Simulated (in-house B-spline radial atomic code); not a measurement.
A calculation on the titanium ion Ti⁸⁺: its settings, and results tabulated from the run. All numbers are computed (scalar-relativistic (X2C) BP86, spin-polarised, spherical fractional occupations; Fermi nucleus of rms radius 3.5921 fm) with an all-electron radial atomic-structure program (B-spline basis), not measured.

Command:
```bash
python run_scf.py task.json out
```
Settings (nuclear radius in fm, mass in u):
```
Z                22
configuration    [Ne] 3s2 3p2
hamiltonian      x2c
method           b88,p86
spin_polarised   True
nucleus          fermi
rms_radius       3.5921
atomic_mass      47.94794
speed_of_light   137.035999084
```

Output (hartree, bohr):
```
 radial grid: 64 intervals, B-splines of order 8, outer radius 7.931 bohr

 iter        energy (Eh)    residual
    1        -825.050302    1.02e+00
    2        -830.573174    2.75e-01
    3        -830.939713    1.00e-01
    4        -830.991111    3.67e-02
    5        -830.998601    1.02e-02
    6        -830.999189    7.16e-05
    7        -830.999189    5.80e-06
    8        -830.999189    4.98e-08

 total energy                      -830.99919
 kinetic                             839.4706
 electron-nucleus                  -1888.5623
 Hartree                             255.6374
 exchange-correlation                -37.5449

 orbital      occ     eigenvalue          <r>       <r^2>       <1/r>       r_max
 1s up      1.000      -185.3761    0.0693032  0.00647226     22.0265     0.04525
 1s down    1.000      -185.3393    0.0692928  0.00647031     22.0293     0.04524
 2s up      1.000       -25.9511     0.322964      0.1233     4.60398       0.268
 2s down    1.000       -25.9180     0.322699    0.123023     4.60488      0.2682
 2p up      3.000       -22.5910      0.28759    0.101864     4.47963      0.2185
 2p down    3.000       -22.5451     0.287454    0.101686     4.47921      0.2187
 3s up      1.000        -7.5934     0.895854    0.912392     1.59117      0.8181
 3s down    1.000        -7.4040     0.899528    0.921125     1.58579      0.8182
 3p up      2.000        -6.6452     0.911669    0.956505     1.50428      0.8234
```

Radii and densities under X2C are those of the two-component orbitals, without the picture-change correction, which makes inner s shells of heavy atoms about 5 % too small.

Run time: the calculation behind this took 0.1 s of wall time on one thread (processor not recorded).
